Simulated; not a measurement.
Np3+, 90 electrons, occupied as [Rn] 5f4. Calculated with a radial shooting solver on a logarithmic mesh with Libxc functionals: Dirac Kohn-Sham, PW91, spin-unpolarised, spherical densities, point nucleus; open shells fill j = l - 1/2 first.

Spin-orbit splittings of the eigenvalues, e(l+1/2) - e(l-1/2), with zeta = 2 splitting/(2l+1) and mean radii in bohr:

shell  occ.  splitting (eV)  zeta (eV)  <r> j=l-1/2  <r> j=l+1/2
2p        6            4043       2695      0.04493      0.05531
3p        6           934.3      622.9       0.1359       0.1546
3d       10           188.3      75.31       0.1332       0.1387
4p        6           244.9      163.3       0.3125       0.3493
4d       10           44.86      17.94       0.3456       0.3566
4f       14           11.80      3.371       0.3448       0.3502
5p        6           58.75      39.16       0.6790       0.7583
5d       10           8.726      3.490       0.8470       0.8751
5f        4          0.9955     0.2844        1.341        1.375
6p        6           9.863      6.575        1.594        1.812
6d        0          0.8546     0.3418        2.477        2.564
7p        0           1.887      1.258        3.679        4.016

Timing: the calculation behind this took 0.24 s on one thread (processor not recorded).
